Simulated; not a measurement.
The titanium ion Ti4+, configuration [He] 2s2 2p5.5 3s2 3p6 3d0.5 (fractional occupations, a model configuration). Calculated with a radial shooting solver on a logarithmic mesh with Libxc functionals: Dirac Kohn-Sham, LDA (Slater exchange, Perdew-Wang correlation), spin-unpolarised, spherical densities, point nucleus; open shells fill j = l - 1/2 first.

Normalised radial functions P(r) = r R(r) (large component), r in bohr:

r,2s1/2,3p1/2
0.007247,0.3799,0.0072
0.008237,0.4214,0.0091
0.009437,0.4687,0.0116
0.01073,0.5161,0.0147
0.01219,0.5658,0.0184
0.01385,0.6171,0.0232
0.01575,0.6692,0.0290
0.0179,0.7207,0.0363
0.02034,0.7700,0.0454
0.02312,0.8150,0.0565
0.02628,0.8529,0.0701
0.02986,0.8805,0.0866
0.03394,0.8942,0.1065
0.03858,0.8897,0.1302
0.04384,0.8623,0.1582
0.04983,0.8074,0.1907
0.05664,0.7203,0.2281
0.06437,0.5971,0.2701
0.07316,0.4351,0.3163
0.08315,0.2336,0.3657
0.0945,-0.0054,0.4165
0.1074,-0.2765,0.4662
0.1221,-0.5700,0.5114
0.1399,-0.8911,0.5492
0.159,-1.1833,0.5697
0.1807,-1.4449,0.5692
0.2053,-1.6546,0.5416
0.2334,-1.7932,0.4814
0.2652,-1.8467,0.3845
0.3015,-1.8090,0.2495
0.3426,-1.6841,0.0786
0.3894,-1.4864,-0.1214
0.4426,-1.2396,-0.3389
0.503,-0.9724,-0.5579
0.5717,-0.7136,-0.7597
0.6498,-0.4867,-0.9247
0.7385,-0.3062,-1.0361
0.8394,-0.1761,-1.0824
0.954,-0.0916,-1.0607
1.084,-0.0426,-0.9773
1.232,-0.0175,-0.8462
1.401,-0.0063,-0.6869
1.592,-0.0019,-0.5204
1.809,-0.0005,-0.3657
2.073,-0.0001,-0.2294
2.356,0.0000,-0.1343
2.677,0.0000,-0.0708
3.043,0.0000,-0.0332
3.459,0.0000,-0.0136
3.931,0.0000,-0.0048
4.468,0.0000,-0.0014
5.078,0.0000,-0.0004
5.771,0.0000,-0.0001
6.559,0.0000,0.0000
7.455,0.0000,0.0000

2s1/2: eigenvalue -607.59 eV, 1 radial node at r = 0.0942 bohr, <r> = 0.323 bohr, 90 % of the charge inside 0.502 bohr. 3p1/2: eigenvalue -92.705 eV, 1 radial node at r = 0.361 bohr, <r> = 1.00 bohr, 90 % of the charge inside 1.52 bohr.

The run behind this took 0.09 s of wall time on one thread (processor not recorded).
